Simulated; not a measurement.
Reactions of CH$_{6}$B$_{2}$S, SMILES `BSBC`.

Program: an electronic-structure code. Geometries: PBE0-D4/def2-TZVP. ΔE: electronic, gas phase. CBS: MP2 limit from def2 TZ/QZ plus the TZ coupled-cluster correction, frozen cores. This one scheme is used for every species. Triplets are unrestricted, without spin–orbit coupling. For Ga outer-core shells are correlated without core-valence functions, which leaves a few kJ/mol of doubt a bond. Scalar relativity is left out up to krypton. One conformer a species, not always the lowest.

| reaction | HF/CBS(def2) (eV) | CCSD(T)/CBS(def2) (eV) |
| --- | --- | --- |
| `BSBC` + H₂ → `BSB` + CH₄ | -0.39 | -0.16 |
| `BSBC` + `CCN[SiH2]Cl` → `BN(CC)[SiH2]Cl` + `CBS` | -0.59 | -0.68 |
| `BSBC` + H₂S → `BSBS` + CH₄ | -0.72 | -0.84 |
| `BSBC` + PH₃ → `CBP` + `BS` | 0.49 | 0.44 |
| `BSBC` → `BSB` + `[CH2]` (triplet) | 3.49 | 5.05 |
| `BSBC` + `SBS` → `BSBS` + `CBS` | -0.03 | -0.07 |
| `BSBC` + `[CH3][GaH][F]` → `C[BH][Ga]([CH3])[F]` + `BS` | 0.95 | 0.85 |
| `BSBC` + `CC(N)O` → `BNC(C)O` + `CBS` | -0.82 | -0.84 |
| `BSBC` + H–F → `CBF` + `BS` | -1.07 | -0.79 |
| `BSBC` + `N[SiH2]F` → `BN[SiH2]F` + `CBS` | -0.65 | -0.61 |

Largest T1 diagnostic: 0.015, for `BSBS`.

Wall times of runs on species here: PBE0-D4/def2-TZVP vibrational analysis (19 runs), 0.15 s to 3 min each. They ran on 2 to 4 threads of various AMD EPYC, Arm Neoverse and Intel Xeon processors (where recorded). Some shared hosts; development build.
